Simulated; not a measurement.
Program: an electronic-structure code.

Input:

```yaml
crystal:
  lattice:
    - [6.701759, 0.0, 0.0]
    - [0.0, 6.701759, 0.0]
    - [0.0, 0.0, 6.701759]
  atoms:
    - { symbol: O, position: [0.47510077, 0.02766362, 0.8000994] }
    - { symbol: H, position: [0.44699957, -0.00799795, 0.65767758] }
    - { symbol: H, position: [0.62113814, 0.0144574, 0.81709299] }
    - { symbol: O, position: [0.51457679, 0.8947765, 0.4157804] }
    - { symbol: H, position: [0.56905272, 1.02626384, 0.39606761] }
    - { symbol: H, position: [0.44680759, 0.86752996, 0.29386553] }
    - { symbol: O, position: [0.07371632, 0.48985105, 0.13491832] }
    - { symbol: H, position: [0.17286795, 0.58480166, 0.08597307] }
    - { symbol: H, position: [0.11291606, 0.36344436, 0.08145983] }
    - { symbol: O, position: [0.35335984, 0.75082767, 1.05312925] }
    - { symbol: H, position: [0.36308495, 0.85363914, 0.94745841] }
    - { symbol: H, position: [0.48783154, 0.68328444, 1.03891222] }
    - { symbol: O, position: [0.12166406, 0.22961261, 0.81744453] }
    - { symbol: H, position: [0.26409692, 0.17699673, 0.82016821] }
    - { symbol: H, position: [0.12091071, 0.32505595, 0.70609347] }
    - { symbol: O, position: [0.83004302, 0.96905631, 0.93228609] }
    - { symbol: H, position: [0.94552815, 1.05554475, 0.90158341] }
    - { symbol: H, position: [0.83973922, 0.82493547, 0.9132942] }
    - { symbol: O, position: [0.77427039, 0.19895802, 0.28023572] }
    - { symbol: H, position: [0.83889736, 0.32757576, 0.26490863] }
    - { symbol: H, position: [0.8216736, 0.10577974, 0.17281699] }
    - { symbol: O, position: [0.11250359, 0.50141134, 0.52212147] }
    - { symbol: H, position: [0.1461721, 0.62802178, 0.58510788] }
    - { symbol: H, position: [0.10844758, 0.51070414, 0.36770101] }
    - { symbol: O, position: [0.70408478, 0.61037532, 0.84287915] }
    - { symbol: C, position: [0.68858203, 0.51304227, 0.69205513] }
    - { symbol: H, position: [0.73021354, 0.56349007, 0.54125473] }
    - { symbol: H, position: [0.62204043, 0.36377154, 0.6976101] }
basis:
  ecutwfc: 500.0
kpoints:
  mp_grid: { grid: [1, 1, 1] }
hamiltonian:
  xc: r2scan
scf:
  occupations: { method: fermi_dirac, width: 0.05 }
  lower_state_search: "off"
  max_iter: 96
md:
  timestep: 0.5
  n_steps: 25
  ensemble: nve
  temperature: 400.0
  initial_velocities: maxwell_boltzmann
  seed: 947843
  masses: [{ species: O, mass: 0.0 }]
```

Run as:

```bash
$ dft run input.yaml --threads 1 --pin off --max-ram 3072MiB --backend cpu --events-out ev --progress --plain --runs-dir out
```

Q: What does the program answer?

A: The input was rejected before any iteration.

```
Error: invalid value for `md.masses[].mass`: must be finite and > 0; got 0 u
```

Run time: the r2SCAN dynamics run behind this (28 atoms in its input) lasted 0.02 s of wall time on one thread of Arm Neoverse V1. The host was shared, and the program was a development build.
